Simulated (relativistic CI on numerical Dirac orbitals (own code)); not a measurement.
**Level scheme of Fr38+**

These numbers are calculated, not measured: Dirac-Coulomb-Breit CI, separate exchange-only KLI orbitals for each configuration, a model potential for QED, unscaled Slater integrals (own radial code, finite nucleus).

CI space (outside the closed core [Ar] 3d10): 4s2 4p6 4d10 4f3, 4s2 4p6 4d9 4f4, 4s2 4p6 4d10 4f2 5s, 4s2 4p5 4d10 4f4, 4s2 4p6 4d10 4f2 5p, 4s2 4p6 4d10 4f 5s2, 4s2 4p6 4d10 4f 5s 5p, 4s 4p6 4d10 4f4, 4s2 4p6 4d10 4f2 5d, 4s2 4p6 4d9 4f3 5s, 4s2 4p6 4d9 4f2 5s2, 4s2 4p6 4d10 4f2 6s, 4s 4p6 4d10 4f2 5s2. Levels of other configurations are missing.

The lowest level is 4s2 4p6 4d10 4f3 4I°_9/2, with 69 % of that term; Hund's rules for 4s2 4p6 4d10 4f3 give 4I° with J = 9/2, in agreement.

| No. | Configuration | Term | J | E (cm⁻¹) | % | Next component (%) | jj configuration (%) |
| --- | --- | --- | --- | --- | --- | --- | --- |
| 1 | 4s2 4p6 4d10 4f3 | 4I° | 9/2 | 0 | 69 | 27 2H° | 4f5/2^3 (94) |
| 2 | 4s2 4p6 4d10 4f3 | 4F° | 3/2 | 54490 | 43 | 38 2D° | 4f5/2^3 (93) |
| 3 | 4s2 4p6 4d10 4f3 | 4I° | 11/2 | 69172 | 90 | 9 2H° | 4f5/2^2 4f7/2 (97) |
| 4 | 4s2 4p6 4d10 4f3 | 4G° | 5/2 | 85972 | 48 | 25 2F° | 4f5/2^3 (86) |
| 5 | 4s2 4p6 4d10 4f3 | 2G° | 9/2 | 100409 | 35 | 23 4I° | 4f5/2^2 4f7/2 (93) |
| 6 | 4s2 4p6 4d10 4f3 | 4I° | 13/2 | 109777 | 61 | 33 2K° | 4f5/2^2 4f7/2 (75) |
| 7 | 4s2 4p6 4d10 4f3 | 4F° | 5/2 | 118950 | 62 | 22 4G° | 4f5/2^2 4f7/2 (95) |
| 8 | 4s2 4p6 4d10 4f3 | 4S° | 3/2 | 120732 | 44 | 27 2P° | 4f5/2^2 4f7/2 (96) |
| 9 | 4s2 4p6 4d10 4f3 | 2G° | 7/2 | 121398 | 53 | 31 4F° | 4f5/2^2 4f7/2 (97) |
| 10 | 4s2 4p6 4d10 4f3 | 2K° | 15/2 | 136641 | 43 | 33 4I° | 4f5/2^2 4f7/2 (76) |
| 11 | 4s2 4p6 4d10 4f3 | 4G° | 7/2 | 142876 | 66 | 23 4F° | 4f5/2^2 4f7/2 (92) |
| 12 | 4s2 4p6 4d10 4f3 | 2H° | 11/2 | 162479 | 43 | 32 2I° | 4f5/2^2 4f7/2 (83) |
| 13 | 4s2 4p6 4d10 4f3 | 4D° | 1/2 | 163512 | 55 | 45 2P° | 4f5/2^2 4f7/2 (97) |
| 14 | 4s2 4p6 4d10 4f3 | 4D° | 3/2 | 164614 | 42 | 32 2D° | 4f5/2^2 4f7/2 (85) |
| 15 | 4s2 4p6 4d10 4f3 | 4D° | 5/2 | 166612 | 40 | 36 2D° | 4f5/2^2 4f7/2 (92) |
| 16 | 4s2 4p6 4d10 4f3 | 2K° | 13/2 | 169277 | 57 | 38 4I° | 4f5/2 4f7/2^2 (78) |
| 17 | 4s2 4p6 4d10 4f3 | 4F° | 9/2 | 170017 | 36 | 25 2H° | 4f5/2^2 4f7/2 (55) |
| 18 | 4s2 4p6 4d10 4f3 | 4G° | 9/2 | 193312 | 42 | 36 2H° | 4f5/2 4f7/2^2 (85) |
| 19 | 4s2 4p6 4d10 4f3 | 2L° | 15/2 | 196666 | 52 | 48 4I° | 4f5/2 4f7/2^2 (58) |
| 20 | 4s2 4p6 4d10 4f3 | 2G° | 7/2 | 197684 | 44 | 43 4F° | 4f5/2 4f7/2^2 (97) |
| 21 | 4s2 4p6 4d10 4f3 | 2H° | 11/2 | 202043 | 75 | 15 2I° | 4f5/2 4f7/2^2 (77) |
| 22 | 4s2 4p6 4d10 4f3 | 2D° | 3/2 | 209830 | 35 | 29 4S° | 4f5/2 4f7/2^2 (89) |
| 23 | 4s2 4p6 4d10 4f3 | 2D° | 5/2 | 223522 | 73 | 16 4F° | 4f5/2 4f7/2^2 (95) |
| 24 | 4s2 4p6 4d10 4f3 | 2H° | 9/2 | 231917 | 56 | 19 4G° | 4f5/2 4f7/2^2 (78) |
| 25 | 4s2 4p6 4d10 4f3 | 4G° | 11/2 | 235038 | 49 | 34 2I° | 4f5/2 4f7/2^2 (91) |
| 26 | 4s2 4p6 4d10 4f3 | 4D° | 7/2 | 238874 | 81 | 12 2F° | 4f5/2 4f7/2^2 (56) |
| 27 | 4s2 4p6 4d10 4f3 | 2P° | 1/2 | 238962 | 55 | 45 4D° | 4f5/2 4f7/2^2 (97) |
| 28 | 4s2 4p6 4d10 4f3 | 2I° | 13/2 | 245129 | 90 | 10 2K° | 4f5/2 4f7/2^2 (97) |
| 29 | 4s2 4p6 4d10 4f3 | 2L° | 17/2 | 251255 | 100 |  | 4f5/2 4f7/2^2 (100) |
| 30 | 4s2 4p6 4d10 4f3 | 2D° | 3/2 | 253443 | 47 | 34 4D° | 4f5/2 4f7/2^2 (92) |
| 31 | 4s2 4p6 4d10 4f3 | 2F° | 5/2 | 266684 | 51 | 32 4D° | 4f5/2 4f7/2^2 (96) |
| 32 | 4s2 4p6 4d10 4f3 | 2K° | 15/2 | 273423 | 56 | 25 2L° | 4f7/2^3 (78) |
| 33 | 4s2 4p6 4d10 4f3 | 2G° | 9/2 | 278451 | 61 | 18 4F° | 4f7/2^3 (75) |
| 34 | 4s2 4p6 4d10 4f3 | 2F° | 7/2 | 306404 | 53 | 41 2G° | 4f5/2^2 4f7/2 (50) |
| 35 | 4s2 4p6 4d10 4f3 | 2F° | 7/2 | 310204 | 49 | 39 2G° | 4f5/2 4f7/2^2 (85) |
| 36 | 4s2 4p6 4d10 4f3 | 2D° | 3/2 | 312050 | 48 | 35 2P° | 4f7/2^3 (94) |
| 37 | 4s2 4p6 4d10 4f3 | 2H° | 11/2 | 313759 | 56 | 24 4G° | 4f7/2^3 (87) |
| 38 | 4s2 4p6 4d10 4f3 | 2G° | 9/2 | 315154 | 75 | 20 2H° | 4f5/2 4f7/2^2 (72) |
| 39 | 4s2 4p6 4d10 4f3 | 2D° | 5/2 | 336183 | 60 | 23 2F° | 4f7/2^3 (70) |
| 40 | 4s2 4p6 4d10 4f3 | 2F° | 5/2 | 424500 | 95 | 3 2D° | 4f5/2 4f7/2^2 (73) |
| 41 | 4s2 4p6 4d10 4f3 | 2F° | 7/2 | 424629 | 75 | 17 2G° | 4f7/2^3 (72) |
| 42 | 4s2 4p6 4d9 4f4 | 6I | 9/2 | 2155493 | 21 | 21 4H | 4d5/2^5 4f5/2^4 (83) |
| 43 | 4s2 4p6 4d9 4f4 | 6H | 7/2 | 2163417 | 26 | 21 6I | 4d5/2^5 4f5/2^4 (77) |
| 44 | 4s2 4p6 4d9 4f4 | 6H | 5/2 | 2181876 | 37 | 24 6G | 4d5/2^5 4f5/2^4 (70) |
| 45 | 4s2 4p6 4d9 4f4 | 6I | 11/2 | 2183723 | 22 | 20 6K | 4d5/2^5 4f5/2^4 (62) |

Energies count from the lowest computed level; ° marks odd parity. Filled j subshells are mostly left out of the jj labels.

The mean weight of the leading LS term, summed over parents, in these 45 levels is 55 %, and that of the leading jj configuration (from the same eigenvectors) 83 %, so jj coupling describes them better and the LS labels are nominal.

At this charge energies of transitions that change n are usually good to better than 1 %, and those within a shell (Δn = 0) to a few per cent. Terms inside the open d or f shell come out 10 to 20 % too wide with unscaled integrals.

LS names give the leading component of a level, which can be under half, so a name can repeat, a term be missing and a line seem to break the LS rules.

Run time: the calculation behind this needed 3.2 s of wall time on one thread (processor not recorded).
